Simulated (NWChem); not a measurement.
```
       SMILES        formula  geometry optimised at
-  ----------  -------------  ---------------------
A     [C](F)F   CF2, singlet          PBE0/def2-SVP
B    [Si](F)F  SiF2, singlet          PBE0/def2-SVP
C  [F][Ge][F]  GeF2, singlet          PBE0/def2-SVP
D        ClCF         CH2ClF          PBE0/def2-SVP
```

Problem. Rank by vertical ionisation energy (ΔSCF), lowest first, as NWChem gives it at PBE/def2-SVP.

Solution. B (10.83 eV), D (11.05 eV), C (11.29 eV), A (11.51 eV)
